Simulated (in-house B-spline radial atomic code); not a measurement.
Spin-orbit splittings of orbital energies (j = l + 1/2 less j = l - 1/2) and ratios of mean radii (lower j over upper j) along the 97-electron series, configuration [Rn] 5f11. Computed with a radial B-spline atomic code at the basis-set limit: Dirac-Hartree-Fock, average of the configuration, finite nuclei.

For ions that NIST doesn't list, the configuration is carried over from the isoelectronic series.

| ion | Z | splitting of 5p (eV) | radius ratio of 5p | splitting of 4f (eV) | radius ratio of 4f | splitting of 5d (eV) | radius ratio of 5d |
| --- | --- | --- | --- | --- | --- | --- | --- |
| Cn15+ | 112 | 218.03 | 0.8529 | 35.825 | 0.97924 | 32.121 | 0.96104 |
| Fl17+ | 114 | 248.01 | 0.84684 | 39.542 | 0.97855 | 36.086 | 0.96038 |
| Mc18+ | 115 | 264.42 | 0.84366 | 41.504 | 0.97819 | 38.202 | 0.96002 |
| Lv19+ | 116 | 281.84 | 0.84037 | 43.537 | 0.97784 | 40.408 | 0.95966 |
| Ts20+ | 117 | 300.34 | 0.83697 | 45.644 | 0.97748 | 42.709 | 0.95928 |
| Og21+ | 118 | 320.01 | 0.83345 | 47.825 | 0.97711 | 45.106 | 0.95888 |

Question: With what power of Z does the column «splitting of 5d (eV)» change over this range?

Answer: A fit of the logarithm of its size against log Z from Z = 112 to 118 has slope 6.51. An unscreened hydrogenic electron would give 4 at low Z; screening makes the apparent power larger near the neutral end, and relativity raises it again at high Z.

Cost: 6 timed runs behind this took 1.3 to 2.5 s of wall time each (median 1.6 s), on one thread (processor not recorded).
